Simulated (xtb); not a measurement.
C₂₀H₄F₂₄O₈Zr, SMILES [O]1->[Zr]234([O]C(C(F)(F)F)=CC=1C(F)(F)F)([O]C(C(F)(F)F)=CC(C(F)(F)F)=[O]->2)(<-[O]=C(C(F)(F)F)C=C([O]4)C(F)(F)F)<-[O]=C(C(F)(F)F)C=C(C(F)(F)F)[O]3, multiplicity 1. All values are semi-empirical tight-binding results from xtb (GFN2-xTB unless named), good for trends rather than for accurate numbers. Geometry: GFN2-xTB. The spin state was assumed, not searched. The values are those of a single conformer.

For metal compounds this method's bond lengths and energies can be far off.

```yaml
orbital_gap: 2.27 eV
zero_point_energy: 155.8 kcal/mol
G − E(el) at 298.15 K (modified RRHO): 101.5 kcal/mol
```
